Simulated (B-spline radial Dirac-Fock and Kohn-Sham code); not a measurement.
Method: Dirac-Fock (average of configuration) total-energy differences with a finite nucleus, the Breit interaction including its frequency dependence, and self-energy and vacuum-polarisation corrections. Computed with a radial atomic solver. Free neutral atoms.

Q: Order these X-ray lines by photon energy, lowest first.
A. Tm Kβ3
B. Fr Kβ2'
C. Pt Kα2
D. Rn Kβ2'
E. Pb Kα2
F. Yb Kβ2''

A: A (57294.9 eV), F (60927.5 eV), C (65117.0 eV), E (72800.2 eV), D (97594.1 eV), B (100282.9 eV).
